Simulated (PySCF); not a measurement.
An unknown gives this computed stick spectrum. Theory: TDDFT CAM-B3LYP/def2-SVPD, vertical, gas phase, core orbitals frozen in the response (PySCF). Geometries: GFN2-xTB, one conformer each.

```tsv
state	E (eV)	f	main configurations (H = HOMO, L = LUMO)
S1	5.78	0.0023	H-1→L+3 (23%), H-1→L+2 (18%), H-1→L+4 (11%)
S2	6.49	0.042	H→L (73%), H-1→L (21%)
S3	6.91	0.054	H→L+1 (70%)
S4	7.10	0.037	H-1→L (35%), H→L+2 (14%), H→L (13%)
S5	7.28	0.236	H-2→L (43%), H-1→L+2 (14%), H→L+3 (11%)
S6	7.41	0.019	H→L+3 (38%), H-2→L+1 (18%), H-1→L+1 (16%)
S7	7.49	0.151	H→L+2 (52%), H-1→L+1 (15%), H-1→L+3 (10%)
S8	7.79	0.011	H-3→L (53%), H-3→L+1 (12%), H-1→L (10%)
```

Orbital energies (eV): HOMO-3 -11.01, HOMO-2 -9.45, HOMO-1 -8.99, HOMO -8.68, LUMO 0.94, LUMO+1 1.29, LUMO+2 1.66.

Question: Which structure fits? All have the formula C5H7NO.
A. `C#CC(=O)N(C)C`
B. `CCC1=NC=CO1`
C. `O=CN[C@H]1C=CC1`
D. `CC(=O)NC1=CC1`

Answer: C. Its S1 lies at 5.78 eV; the nearest of the others has S1 at 5.41 eV. S1 is HOMO-1→LUMO+3 (23%), HOMO-1→LUMO+2 (18%), HOMO-1→LUMO+4 (11%). Löwdin shares by element: HOMO carbon 29% or more, oxygen 22%, nitrogen 22% (atoms not listed hold the other 27%); LUMO carbon 57% or more, hydrogen 10% or more (atoms not listed hold the other 33%). At the same level the other candidates give, for their lowest levels:
- `CCc1ncco1`: 6.33 eV (f 0.247); 6.61 eV (f 0.003); 6.78 eV (f 0.017); 7.40 eV (f 0.044); 7.52 eV (f 0.012); T1 4.19 eV; HOMO -8.27, LUMO 1.05 eV
- `CC(=O)NC1=CC1`: 5.41 eV (f 0.001); 5.59 eV (f 0.228); 5.87 eV (f 0.000); 6.76 eV (f 0.001); 7.04 eV (f 0.025); T1 3.88 eV; HOMO -7.73, LUMO 0.79 eV
- `C#CC(=O)N(C)C`: 4.97 eV (f 0.000); 5.98 eV (f 0.206); 6.02 eV (f 0.000); 6.27 eV (f 0.030); 6.76 eV (f 0.034); T1 4.35 eV; HOMO -8.62, LUMO 0.20 eV

The values belong to the conformer `[O:1]=[CH:2][NH:3][C@H:4]1[CH:5]=[CH:6][CH2:7]1`: O1–C2–N3–C4 1°, C2–N3–C4–C5 135°.
Triplets come from the Tamm–Dancoff approximation.

Time and hardware: 4 timed runs behind this (TDDFT CAM-B3LYP/def2-SVPD; inputs of 14 atoms) took 31 to 82 s of wall time each, on one thread of Intel Xeon at 2.5 GHz (where recorded). Some hosts were shared, so the times are rough.
